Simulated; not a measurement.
Consider the substitution at a C–C bond: `CBC(C)N` + `[OH][GeH]([F])[F]` → `C[O][GeH]([F])[F]` + `CBCN`.

Computed with an electronic-structure code on PBE0-D4/def2-TZVP structures; ΔE is electronic, products minus reactants. CCSD(T)/CBS is the MP2 limit (def2-TZVPP, def2-QZVPP) plus CCSD(T) − MP2 in def2-TZVPP, frozen cores. DFT in def2-TZVPP. For Ge outer-core shells are correlated without core-valence functions, which leaves a few kJ/mol of doubt a bond. Scalar relativity is left out up to krypton. One conformer a species, not always the lowest.

| species | ωB97X-V energy (Eh) |
| --- | --- |
| `CBC(C)N` | -199.94879 |
| `[OH][GeH]([F])[F]` | -2353.06915 |
| `C[O][GeH]([F])[F]` | -2392.36722 |
| `CBCN` | -160.63024 |

(1) Work out ΔE.

Largest T1 diagnostic among the species: 0.012.

Results:

(1) ΔE = (-2392.36722) + (-160.63024) − (-199.94879) − (-2353.06915) = 0.02048 Eh = +12.9 kcal/mol. CCSD(T)/CBS gives +14.4 kcal/mol.

The D4 term adds +1.0 kcal/mol with B3LYP and +0.5 kcal/mol with PBE0; it sums over pairs of atoms, weighted by their polarisabilities, and B3LYP, whose exchange is more repulsive, gets the larger term. In def2-TZVPP, CCSD(T) changes the Hartree–Fock value by +3.8 kcal/mol (the triples alone add +0.4 kcal/mol) and MP2 changes it by +5.3 kcal/mol.

B3LYP here is the variant with VWN-RPA as its local correlation; programs differ in this.

Wall times of runs on species here (6 to 15 atoms): PBE0-D4/def2-TZVPP single point (4 runs), 2.8 to 4.4 s each on 2 to 4 threads; CCSD(T)/def2-TZVPP single point (4 runs), 2.1 s to 15 min each on 2 to 4 threads, plus one NVIDIA H100 GPU for one of the runs. They ran on various AMD EPYC and Arm Neoverse processors. The hosts and some GPUs were shared with other jobs. The program was a development build.
